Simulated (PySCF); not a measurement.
PySCF job for In(H)2(F)(AsH3) (AsFH5In), SMILES [AsH3].[InH2][F] (of its parts, which are bonded in the computed structure), neutral, multiplicity 1, TDA-B3LYP/def2-SVPD. Coordinates come from a B3LYP-D3(BJ)/def2-SVP optimisation. The structure was generated by enumeration; whether it is a known compound was not checked. The def2 effective core potentials stand for the cores of In; spin–orbit coupling is left out.

```python
import numpy as np
from pyscf import gto, scf, dft, tdscf

mol = gto.M(
    atom='''
    In    0.21120460   -1.18328346    0.00000000
    H     0.73290381   -1.56275584    1.59744086
    H     0.73290381   -1.56275585   -1.59744086
    F    -1.69037009   -0.52387187   -0.00000000
    As    0.11894712    1.76921052    0.00000000
    H    -0.77900803    2.22279122    1.13063884
    H    -0.77900802    2.22279121   -1.13063885
    H     1.03125886    2.99171866   -0.00000000
    ''',
    basis='def2-SVPD',
    ecp={'In': 'def2-svp'},
    charge=0,
    spin=0,
    symmetry=True,
    max_memory=1600,
    verbose=4,
)
mf = dft.RKS(mol, xc='b3lyp').density_fit(auxbasis='def2-universal-jkfit')
mf.grids.level = 3
mf.conv_tol = 1e-9
mf.max_cycle = 100
mf.kernel()
mf.grids = dft.Grids(mol).set(level=1).build(with_non0tab=True)  # coarser grid for the response kernel
td = tdscf.TDA(mf)
td.singlet = True
td.nstates = 10
td.conv_tol = 1e-4
td.positive_eig_threshold = 1e-6
td.kernel(x0=td.get_init_guess(mf, 15))
td.analyze()
tt = tdscf.TDA(mf)
tt.singlet = False
tt.nstates = 4
tt.conv_tol = 1e-4
tt.positive_eig_threshold = 1e-6
tt.kernel(x0=tt.get_init_guess(mf, 9))
tt.analyze(verbose=3)
```

It prints:

```
PySCF version 2.14.0

[INPUT] verbose = 4
[INPUT] num. atoms = 8
[INPUT] num. electrons = 68
[INPUT] charge = 0
[INPUT] spin (= nelec alpha-beta = 2S) = 0
[INPUT] symmetry True subgroup None
[INPUT] Mole.unit = angstrom
[INPUT] Symbol           X                Y                Z      unit          X                Y                Z       unit  Magmom
[INPUT]  1 In     0.211204600000  -1.183283460000   0.000000000000 AA    0.399118850248  -2.236081667128   0.000000000000 Bohr   0.0
[INPUT]  2 H      0.732903810000  -1.562755840000   1.597440860000 AA    1.384987476550  -2.953180537165   3.018725725590 Bohr   0.0
[INPUT]  3 H      0.732903810000  -1.562755850000  -1.597440860000 AA    1.384987476550  -2.953180556062  -3.018725725590 Bohr   0.0
[INPUT]  4 F     -1.690370090000  -0.523871870000   0.000000000000 AA   -3.194336519256  -0.989974358664   0.000000000000 Bohr   0.0
[INPUT]  5 As     0.118947120000   1.769210520000   0.000000000000 AA    0.224777480106   3.343323339499   0.000000000000 Bohr   0.0
[INPUT]  6 H     -0.779008030000   2.222791220000   1.130638840000 AA   -1.472111825537   4.200466637888   2.136597753396 Bohr   0.0
[INPUT]  7 H     -0.779008020000   2.222791210000  -1.130638850000 AA   -1.472111806640   4.200466618991  -2.136597772293 Bohr   0.0
[INPUT]  8 H      1.031258860000   2.991718660000   0.000000000000 AA    1.948796808931   5.653528909151   0.000000000000 Bohr   0.0

nuclear repulsion = 301.763258042136
point group symmetry = Cs
symmetry origin: [-3.93692967e-10  3.74008291e-09 -1.96846470e-10]
symmetry axis x: [ 1.00000000e+00 -2.44351034e-09 -1.46147499e-10]
symmetry axis y: [-2.44351034e-09 -1.00000000e+00 -2.65344532e-11]
symmetry axis z: [ 1.46147499e-10 -2.65344523e-11  1.00000000e+00]
num. orbitals of irrep A' = 86
num. orbitals of irrep A" = 47
number of shells = 55
number of NR pGTOs = 230
number of NR cGTOs = 133
basis = def2-SVPD
ecp = {'In': 'def2-svp'}


[settings echo left out]
init E= -2506.25095500317
HOMO (A') = -0.594841281536427  LUMO (A') = -0.536633091200027  gap/eV = 1.58393
cycle= 1 E= -2527.35040491237  delta_E= -21.1  |g|= 2.17  |ddm|=   13
HOMO (A") = -0.00844867955324195  LUMO (A') = 0.00603086022190466  gap/eV = 0.39401
cycle= 2 E= -2500.42645275189  delta_E= 26.9  |g|= 10.5  |ddm|= 41.4
HOMO (A') = -0.260497476424809  LUMO (A') = -0.0231197975830994  gap/eV = 6.45938
cycle= 3 E= -2528.5448302777  delta_E= -28.1  |g|= 0.601  |ddm|= 40.9
HOMO (A") = -0.267765912493871  LUMO (A') = -0.0462242028421191  gap/eV = 6.02846
cycle= 4 E= -2528.61663853161  delta_E= -0.0718  |g|= 0.135  |ddm|= 0.929
HOMO (A") = -0.298365205153459  LUMO (A') = -0.0449480175034564  gap/eV = 6.89583
cycle= 5 E= -2528.62047744328  delta_E= -0.00384  |g|= 0.0912  |ddm|= 0.256
HOMO (A') = -0.297657760698462  LUMO (A') = -0.0478068964628474  gap/eV = 6.79879
cycle= 6 E= -2528.62167648982  delta_E= -0.0012  |g|= 0.0359  |ddm|= 0.0887
HOMO (A") = -0.299621797817551  LUMO (A') = -0.047081615257996  gap/eV = 6.87197
cycle= 7 E= -2528.6219170278  delta_E= -0.000241  |g|= 0.00383  |ddm|= 0.0337
HOMO (A") = -0.298718469062791  LUMO (A') = -0.0465613061429962  gap/eV = 6.86155
cycle= 8 E= -2528.62192110998  delta_E= -4.08e-06  |g|= 0.00147  |ddm|= 0.00822
HOMO (A") = -0.298698780281637  LUMO (A') = -0.0465984183827826  gap/eV = 6.86000
cycle= 9 E= -2528.62192165776  delta_E= -5.48e-07  |g|= 0.000286  |ddm|= 0.00303
HOMO (A") = -0.298709353808889  LUMO (A') = -0.0465954620793431  gap/eV = 6.86037
cycle= 10 E= -2528.62192166801  delta_E= -1.03e-08  |g|= 5.54e-05  |ddm|= 0.000443
HOMO (A") = -0.298707380572978  LUMO (A') = -0.0465952473266556  gap/eV = 6.86032
cycle= 11 E= -2528.6219216688  delta_E= -7.84e-10  |g|= 1.04e-05  |ddm|= 0.000107
HOMO (A") = -0.298709206215875  LUMO (A') = -0.0465956632969488  gap/eV = 6.86036
Extra cycle  E= -2528.62192166879  delta_E= 5e-12  |g|= 1.56e-05  |ddm|= 3.98e-05
converged SCF energy = -2528.62192166879
tot grids = 33080
Overwritten attributes  positive_eig_threshold  of <class 'pyscf.tdscf.rks.TDA'>


******** <class 'pyscf.tdscf.rks.TDA'> for <class 'pyscf.df.df_jk.DFSymAdaptedRKS'> ********
nstates = 10 singlet
deg_eia_thresh = 1.000e-03
wfnsym = None
conv_tol = 0.0001
eigh lindep = 1e-12
eigh level_shift = 0
eigh max_cycle = 100


Excitation energies (eV)
[5.86788098 6.18497369 6.61932301 6.73729866 7.02213167 7.05328764
 7.08304651 7.13997672 7.14397404 7.19347033]

** Singlet excitation energies and oscillator strengths **
Excited State   1:   A"      5.86788 eV    211.29 nm  f=0.0003
      34 -> 35        0.69968
Excited State   2:   A'      6.18497 eV    200.46 nm  f=0.1515
      33 -> 35        0.65291
      33 -> 36       -0.22896
Excited State   3:   A"      6.61932 eV    187.31 nm  f=0.0429
      31 -> 36        0.13531
      34 -> 36        0.62341
      34 -> 39        0.27915
Excited State   4:   A'      6.73730 eV    184.03 nm  f=0.3239
      33 -> 35        0.19085
      33 -> 36        0.61752
      33 -> 38        0.14960
      34 -> 37       -0.18208
Excited State   5:   A"      7.02213 eV    176.56 nm  f=0.0046
      31 -> 35       -0.11709
      33 -> 37        0.65229
      34 -> 38        0.14477
      34 -> 39        0.12970
Excited State   6:   A'      7.05329 eV    175.78 nm  f=0.0494
      32 -> 35        0.27376
      33 -> 38       -0.25812
      34 -> 37       -0.57804
Excited State   7:   A'      7.08305 eV    175.04 nm  f=0.0012
      30 -> 35        0.13695
      32 -> 35        0.42424
      33 -> 36       -0.11567
      33 -> 38        0.52090
Excited State   8:   A'      7.13998 eV    173.65 nm  f=0.0659
      30 -> 35        0.10877
      32 -> 35       -0.44856
      33 -> 36       -0.11716
      33 -> 38        0.32728
      33 -> 39        0.20369
      34 -> 37       -0.33139
Excited State   9:   A"      7.14397 eV    173.55 nm  f=0.0549
      33 -> 37       -0.13599
      34 -> 38        0.68047
Excited State  10:   A"      7.19347 eV    172.36 nm  f=0.0025
      31 -> 35        0.68742
      33 -> 37        0.10064

** Transition electric dipole moments (AU) **
state          X           Y           Z        Dip. S.      Osc.
  1         0.0000     -0.0000     -0.0486      0.0024      0.0003
  2        -0.1867      0.9823     -0.0000      0.9997      0.1515
  3         0.0000     -0.0000     -0.5141      0.2643      0.0429
  4        -0.0241      1.4006      0.0000      1.9622      0.3239
  5         0.0000     -0.0000     -0.1633      0.0267      0.0046
  6         0.1215     -0.5205     -0.0000      0.2857      0.0494
  7         0.0051      0.0824      0.0000      0.0068      0.0012
  8        -0.2164     -0.5746      0.0000      0.3770      0.0659
  9        -0.0000      0.0000      0.5601      0.3138      0.0549
 10        -0.0000      0.0000      0.1195      0.0143      0.0025

WARN: ECP detected. Skipping calculation of transition velocity and magnetic dipole moments, which have not yet been implemented.



******** <class 'pyscf.tdscf.rks.TDA'> for <class 'pyscf.df.df_jk.DFSymAdaptedRKS'> ********
nstates = 4 triplet
deg_eia_thresh = 1.000e-03
wfnsym = None
conv_tol = 0.0001
eigh lindep = 1e-12
eigh level_shift = 0
eigh max_cycle = 100


Excitation energies (eV)
[5.54221509 5.59353666 5.64006282 5.95522712]

** Triplet excitation energies and oscillator strengths **
Excited State   1:   A"      5.54222 eV    223.71 nm  f=0.0000
Excited State   2:   A"      5.59354 eV    221.66 nm  f=0.0000
Excited State   3:   A'      5.64006 eV    219.83 nm  f=0.0000
Excited State   4:   A'      5.95523 eV    208.19 nm  f=0.0000
```

Self-consistency was reached.
